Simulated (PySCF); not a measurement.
[Tb(MeCOO)]2+ at several levels of theory

Computed with PySCF 2.14.0 (density fitting, no spin-orbit coupling) at the geometry relaxed with PBE:

```xyz
8
[Tb(MeCOO)]2+ (singlet in the valence; each metal's 4f electrons, 8 of them, lie in its core potential, out of spins and levels)
Tb    0.0186    0.0000   -0.4857
O     1.0919    0.0000    1.3364
O    -1.1051    0.0000    1.3123
C    -0.0171    0.0000    2.0585
C    -0.0308    0.0000    3.5140
H    -1.0601    0.0000    3.9157
H     0.5512   -0.8793    3.8835
H     0.5512    0.8793    3.8835
```

```tsv
level	basis	state	HOMO (eV)	gap (eV)	charge on Tb1 (e)	population of f-type functions on Tb1 (polarisation alone where 4f lies in the core)	dipole about the centre of mass (D)	largest force component (eV/Å)
PBE	Tb lcecp-1-SVP with ECP54, O def2-SVP, C def2-SVP, H def2-SVP	singlet	-17.89	3.97	1.76	0.05	1.02	0.02
revPBE	the same	singlet	-17.83	3.98	1.77	0.05	1.10	0.26
BLYP	the same	singlet	-17.75	3.77	1.75	0.05	1.04	0.45
CAM-B3LYP	the same	singlet	-20.77	8.49	1.87	0.06	2.12	1.15
PBE	Tb lcecp-1-TZVP with ECP54, O def2-TZVP, C def2-TZVP, H def2-TZVP	singlet	-17.80	4.03	1.93	0.05	1.03	0.45
```

In the lcecp rows the 4f levels are missing from HOMO and gap, and the state counts the valence alone.

Charges are Mulliken's, which hang on the basis. The relaxation used the grid (50, 194), these runs (75, 302) or, all-electron (x2c bases, spin-free X2C Hamiltonian), (99, 590).

(1) What does TPSS with Tb lcecp-1-SVP with ECP54, O def2-SVP, C def2-SVP, H def2-SVP give here?

An lcecp potential fixes the number of 4f electrons, so in runs with it no electron can move into or out of that shell.

Results:

(1) state singlet, HOMO (eV) -17.94, gap (eV) 4.26, charge on Tb1 (e) 1.81, population of f-type functions on Tb1 (polarisation alone where 4f lies in the core) 0.05, dipole about the centre of mass (D) 1.36, largest force component (eV/Å) 0.45. Time: 13 s on 2 threads of Arm Neoverse V1 (shared host), from an already converged density.
